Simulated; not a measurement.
Consider the atomization: `[CH3][SnH2][NH][SiH3]` → C• + 9 H• + N• + Si• + Sn•.

Computed with an electronic-structure code on PBE0-D4/def2-TZVP structures; ΔE is electronic, products minus reactants. CCSD(T)/CBS adds triple-zeta CCSD(T) − MP2 to the extrapolated MP2 energy (def2 sets, frozen cores). This one scheme is used for every species, atoms too. For atomizations the MP2-based limit and the directly extrapolated one differ by several kJ/mol either way, and by 10 to 25 for some Ge, Se and Sn compounds, so smaller differences from it don't rank the levels. Functionals use def2-TZVPP. Open shells (•) are unrestricted, without spin–orbit coupling. Spin–orbit coupling would lower the free atoms: a little for C, Si; strongly for Sn. def2 core potentials past Kr. For Sn outer-core shells are correlated without core-valence functions, so the limit isn't a true one: a few kJ/mol of doubt a bond, and 10 to 20 or more in all where bonds break to atoms. One conformer a species, not always the lowest.

`[CH3][SnH2][NH][SiH3]`:

```xyz
13

C    -1.691    1.095   -0.695
Sn   -0.718   -0.793   -0.875
N     0.541   -0.981    0.709
Si    1.847    0.052    1.096
H    -2.263    1.124    0.232
H    -0.941    1.886   -0.676
H    -2.362    1.262   -1.538
H    -1.791   -2.118   -0.744
H     0.192   -0.886   -2.323
H     0.446   -1.844    1.223
H     1.751    1.221    0.177
H     1.798    0.552    2.501
H     3.192   -0.570    0.913
```

```json
{"level": "LDA (SPW92)", "ΔE (kcal/mol)": "1083.4", "difference from CCSD(T)/CBS": "109.2"}
{"level": "PBE-D4", "ΔE (kcal/mol)": "965.9", "difference from CCSD(T)/CBS": "-8.3"}
{"level": "revPBE-D4", "ΔE (kcal/mol)": "947.5", "difference from CCSD(T)/CBS": "-26.7"}
{"level": "BLYP-D4", "ΔE (kcal/mol)": "960.3", "difference from CCSD(T)/CBS": "-13.9"}
{"level": "CAM-B3LYP-D4", "ΔE (kcal/mol)": "973.5", "difference from CCSD(T)/CBS": "-0.7"}
{"level": "B2PLYP", "ΔE (kcal/mol)": "955.0", "difference from CCSD(T)/CBS": "-19.2"}
{"level": "HF/def2-SVP", "ΔE (kcal/mol)": "696.4", "difference from CCSD(T)/CBS": "-277.8"}
{"level": "HF/def2-TZVPP", "ΔE (kcal/mol)": "703.9", "difference from CCSD(T)/CBS": "-270.3"}
{"level": "HF/def2-QZVPP", "ΔE (kcal/mol)": "706.1", "difference from CCSD(T)/CBS": "-268.1"}
{"level": "MP2/def2-QZVPP", "ΔE (kcal/mol)": "957.6", "difference from CCSD(T)/CBS": "-16.6"}
{"level": "CCSD(T)/CBS", "ΔE (kcal/mol)": "974.2", "difference from CCSD(T)/CBS": "0"}
```

Largest T1 diagnostic among the species: 0.012.

Leaving LDA and LC-ωPBE aside and taking each functional with its dispersion term where it has one, the values, not all of them listed here, spread over 28.3 kcal/mol, from revPBE-D4 to ωB97X-V. LDA lies +124.2 kcal/mol from PBE without D4, its usual overbinding. At CCSD(T), def2-SVP lies −71.8 kcal/mol from the extrapolated value and def2-TZVPP −26.4 kcal/mol: correlation converges slowly with the basis, and small sets miss more of it in the bonded molecule than in its fragments. In def2-TZVPP, CCSD(T) changes the Hartree–Fock value by +243.9 kcal/mol (the triples alone add +11.2 kcal/mol) and MP2 changes it by +237.8 kcal/mol; breaking electron pairs costs correlation energy, which Hartree–Fock lacks.

Wall times of runs on species here (13 atoms): revPBE-D4/def2-TZVPP single point, 2.6 s; PBE-D4/def2-TZVPP single point, 3.2 s; CAM-B3LYP-D4/def2-TZVPP single point, 4.5 s; CCSD(T)/def2-SVP single point, 9 s; PBE0-D4/def2-TZVP relaxation, 98 s; CCSD(T)/def2-TZVPP single point, 5.6 min. They ran on 4 threads of Arm Neoverse V1. The hosts were shared, and the program was a development build.
